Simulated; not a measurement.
Consider the atomization: `C1[O][Zn][S]1` → C• + 2 H• + O• + S• + Zn (atom).

Gas-phase electronic energies from the program, PBE0-D4/def2-TZVP geometries. CCSD(T)/CBS adds triple-zeta CCSD(T) − MP2 to the extrapolated MP2 energy (def2 sets, frozen cores). This one scheme is used for every species, atoms too. Functionals use def2-TZVPP. Open shells (•) are unrestricted, without spin–orbit coupling. Spin–orbit coupling would lower the free atoms: a little for C, O, S. Scalar relativity is left out up to krypton.

```csv
level,ΔE (eV)
BHLYP-D4,17.64
ωB97X-V,19.05
r2SCANh,18.95
BHLYP,17.46
LC-ωPBE,19.00
MP2/def2-SVP,17.99
CCSD(T)/def2-TZVPP,18.25
CCSD/CBS(def2),18.43
```

(1) What does CCSD(T)/CBS give? (An estimate is asked.)

Largest T1 diagnostic among the species: 0.020, so the coupled-cluster value is less sure than usual.

Results:

(1) The calculation gave: +19.00 eV. The listed levels differ from it by -1.36, 0.05, -0.05, -1.54, 0.00, -1.01, -0.75, -0.57 eV.

The D4 term adds +0.24 eV with B3LYP and +0.12 eV with PBE0; it sums over pairs of atoms, weighted by their polarisabilities, and B3LYP, whose exchange is more repulsive, gets the larger term. From BLYP to BHLYP (50 % exact exchange), in def2-TZVPP and without D4, ΔE moves by −0.99 eV: exact exchange takes away binding that semilocal exchange gives to molecules. Leaving LDA and LC-ωPBE aside and taking each functional with its dispersion term where it has one, the values, not all of them listed here, spread over 2.11 eV, from BHLYP-D4 to PBE-D4. LDA lies +3.36 eV from PBE without D4, its usual overbinding.

B3LYP here is the variant with VWN-RPA as its local correlation; programs differ in this.

For atomizations the MP2-based limit and the directly extrapolated one differ by several kJ/mol either way, and by 10 to 25 for some Ge, Se and Sn compounds, so smaller differences from it don't rank the levels.

Wall-clock times of runs on species here (6 atoms): PBE-D4/def2-TZVPP single point, 3 s; LC-wPBE/def2-TZVPP single point, 3.2 s; PBE0-D4/def2-TZVPP single point, 3.6 s; wB97X-V/def2-TZVPP single point, 8.5 s; PBE0-D4/def2-TZVP relaxation, 31 s; PBE0-D4/def2-TZVP vibrational analysis, 1.7 min. They ran on 2 threads of AMD EPYC 7B13. The hosts were shared, and the program was a development build.
